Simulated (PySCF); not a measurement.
C₃H₇ClSi, SMILES C(=C\[SiH2]C)/Cl.

Geometry optimised at r2SCAN-D4/def2-SVP. The structure was generated by enumeration; whether it is a known compound was not checked. One conformer was computed; it need not be the lowest.

Two levels are set side by side: PBE/def2-TZVP (PySCF) and ωB97X/def2-TZVP (PySCF). Same geometry, gas phase. Differences are taken from unrounded values.

| quantity | ωB97X |
|---|---|
| orbital gap (eV) | 11.25 |
| highest occupied level (eV) | -9.83 |
| lowest empty level (eV) | 1.42 |
| dipole moment (D) | 1.51 |
| mean polarisability (bohr³) | 76.6 |

Problem. What does PBE give, and how far is it from ωB97X? (The exact figures need the calculation; the answer reports its results.)

Solution. 
```
quantity                       PBE  PBE minus ωB97X
---------------------------  -----  ---------------
orbital gap (eV)              4.70            -6.55
highest occupied level (eV)  -6.37             3.45
lowest empty level (eV)      -1.67            -3.10
dipole moment (D)             1.40            -0.11
mean polarisability (bohr³)   80.8              4.2
```

Without exact exchange PBE keeps part of each electron's self-repulsion, which lifts occupied levels and narrows the gap. Loosely held outer electrons make PBE densities more polarisable. Differences between two approximate levels are no errors against the true value.

Rough cost on one machine, each run with all the roots and properties that it gave: ωB97X against PBE within a factor of 2.
